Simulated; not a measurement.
`C[CH2][Zn][NH2]` + H₂ → `[CH3][Zn][NH2]` + CH₄  (hydrogenolysis of a C–C bond)

Isolated molecules relaxed with PBE0-D4/def2-TZVP; ΔE leaves out vibrations. CCSD(T)/CBS adds triple-zeta CCSD(T) − MP2 to the extrapolated MP2 energy (def2 sets, frozen cores). This one scheme is used for every species. DFT in def2-TZVPP. B3LYP here is the variant with VWN-RPA as its local correlation; programs differ in this. HSE06 is defined as in plane-wave codes. Scalar relativity is left out up to krypton. Each species was taken in one conformer, which may not be the lowest.

(1) Is it downhill or uphill in electronic energy at CCSD(T)/CBS, and by how much? (Best estimate.)

(2) What do these levels give: B3LYP-D4, HSE06-D4, CAM-B3LYP-D4, revPBE, LC-ωPBE, CCSD/CBS(def2)? (Best estimate.)

Largest T1 diagnostic among the species: 0.014.

Results:

(1) Computed: Downhill: ΔE = -0.91 eV.

(2) Computed: B3LYP-D4 -0.93, HSE06-D4 -0.92, CAM-B3LYP-D4 -0.96, revPBE -0.94, LC-ωPBE -0.96, CCSD/CBS(def2) -0.94 eV.

Leaving LDA and LC-ωPBE aside and taking each functional with its dispersion term where it has one, the values, not all of them listed here, spread over 0.17 eV, from B97M-V to revPBE-D4. LDA lies +0.06 eV from PBE without D4. At CCSD(T), def2-SVP lies +0.03 eV from the extrapolated value and def2-TZVPP −0.01 eV.

Wall times of runs on species here (2 to 11 atoms): CCSD(T)/def2-SVP single point (2 runs), 0.1 to 0.2 s each on 2 threads; PBE0-D4/def2-TZVP vibrational analysis (4 runs), 0.15 s to 2.7 min each on 2 to 4 threads. They ran on Arm Neoverse V1 or Arm Neoverse V2 (where recorded). Some hosts were shared with other jobs. The program was a development build.
